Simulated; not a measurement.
Input file for the program: SC-NEVPT2 on CASSCF(4,3)/def2-TZVPP on H5InO (SMILES O.[InH3]), a point of a bond scan (R = 2.605 Å). Elements past Kr take the def2 small-core potentials; no spin–orbit coupling.

Input:
```yaml
crystal:
  periodic: [false, false, false]
  atoms:
    - {symbol: In, position_ang: [-0.36095221, 0.17309919, -0.05440383]}
    - {symbol: H, position_ang: [-0.82083159, 0.51181412, 1.57891590]}
    - {symbol: H, position_ang: [0.36856977, 1.41742178, -1.02914216]}
    - {symbol: H, position_ang: [-0.94566902, -1.26456799, -0.84299448]}
    - {symbol: O, position_ang: [1.83588546, -0.87356374, 0.37552369]}
    - {symbol: H, position_ang: [3.73286229, 0.44355080, -0.82930101]}
    - {symbol: H, position_ang: [1.85903622, -1.77227471, 0.02552668]}
basis:
  gaussian:
    orbitals: def2-TZVPP
    pivot_positions_ang: [[-0.36095221, 0.17309919, -0.05440383], [-0.82083159, 0.51181412, 1.57891590], [0.36856977, 1.41742178, -1.02914216], [-0.94566902, -1.26456799, -0.84299448], [1.83588546, -0.87356374, 0.37552369], [3.73286229, 0.44355080, -0.82930101], [1.85903622, -1.77227471, 0.02552668]]
magnetization: {spin_polarized: false}
correlation: {method: sc_nevpt2, electrons: outside_noble_gas, active_space: {window: {electrons: 4, orbitals: 3}}}
output: {orbitals: {seedname: ./end}}
```

Output:

```
WARN dft: RAYON_NUM_THREADS=1 ignored (pool sized by the plan → 1); use --threads N
Functional definition: HF
integrals: 0.12 GiB planned
1158 factors; integrals over basis functions are off by at most 3.2e-4 eV
mean field: 0.40 GiB planned
mean field evaluation 1: about -7250.8770 eV, gradient 4.6e1 eV
mean field evaluation 2: about -7250.9116 eV, gradient 4.6e1 eV
mean field evaluation 4: about -7255.9369 eV, gradient 1.1e1 eV
mean field evaluation 8: about -7256.7062 eV, gradient 4.4e-1 eV
mean field evaluation 16: about -7256.7256 eV, gradient 2.7e-2 eV
mean field evaluation 32: about -7253.8545 eV, gradient 4.2e0 eV
mean field -7256.72560440 eV, -266.6797471766 hartree, gradient 8.6e-6 eV, S^2 0.000000; 3 other end points of the search recorded, 0 dependent functions left out; unrestricted orbitals would lower it
reference -7256.72560440 eV, -266.6797471766 hartree; 17, 17 occupied and 134, 134 virtual orbitals, 1158 factors
configuration interaction: 0.29 GiB planned
configuration interaction: 0.00 GiB planned
state -7261.17389004 eV, -266.8432186585 hartree
state -7261.17389004 eV, -266.8432186585 hartree; corrected -7269.18193849 eV, -267.1375090111 hartree
WARN: 1 active orbitals are nearly empty or full. The corrections depend on them more than the energy does, and are more stable in an active space without them
Total energy: -7269.18193849 eV, -267.1375090111 hartree
```

Self-consistency was reached.

Warnings raised: idle orbitals.

Cost: very roughly 27 core-seconds.
